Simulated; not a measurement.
Geometry (Å), basis def2-TZVPD:
```xyz
3

K     -0.70540    -0.28145    -0.57491
O      1.48097     0.48589     1.20201
H      1.55481     1.46053     1.30719
```

Output of a run of the program:

```
WARN dft: RAYON_NUM_THREADS=1 ignored (pool sized by the plan → 1); use --threads N
Functional definition: BLYP
integrals: 0.02 GiB planned
565 factors; their error is unknown
mean field: 0.22 GiB planned
mean field evaluation 1: about -18383.4676 eV, gradient 2.6e1 eV
mean field evaluation 2: about -18373.4092 eV, gradient 5.6e1 eV
mean field evaluation 4: about -18385.9131 eV, gradient 1.1e0 eV
mean field evaluation 8: about -18385.9027 eV, gradient 1.8e-2 eV
mean field evaluation 16: about -18385.9027 eV, gradient 3.2e-5 eV
mean field evaluation 32: about -18385.7912 eV, gradient 1.3e-1 eV
mean field evaluation 64: about -18385.5722 eV, gradient 8.6e0 eV
mean field -18385.90268552 eV, -675.6694612803 hartree, gradient 6.3e-6 eV, S^2 2.002106; 6 other end points of the search recorded, 0 dependent functions left out
the calculation of the forces begins
reference -18385.90295404 eV, -675.6694711483 hartree; 15, 13 occupied and 70, 72 virtual orbitals, 565 factors
Total energy: -18385.90295404 eV, -675.6694711483 hartree
Atom 0 at    -0.705400    -0.281455    -0.574910 Å, force    -0.004059     0.001911    -0.003140 eV/Å
Atom 1 at     1.480973     0.485889     1.202012 Å, force    -0.035441    -0.622062    -0.057827 eV/Å
Atom 2 at     1.554813     1.460534     1.307191 Å, force     0.039500     0.620150     0.060967 eV/Å
Dipole moment:     0.093027     0.098820     0.078755 e Å
```

**Question.** Write an input that produces this run.

**Answer.** This is not unique; one that fits is 
Input:
```yaml
crystal:
  periodic: [false, false, false]
  atoms:
    - {symbol: K, position_ang: [-0.70539967, -0.28145487, -0.57490998]}
    - {symbol: O, position_ang: [1.48097262, 0.48588858, 1.20201230]}
    - {symbol: H, position_ang: [1.55481278, 1.46053390, 1.30719115]}
basis:
  gaussian:
    orbitals: def2-TZVPD
hamiltonian:
  xc: {name: BLYP}
magnetization: {spin_polarized: true, initial_magnetization: 2}
output: {forces: true}
```
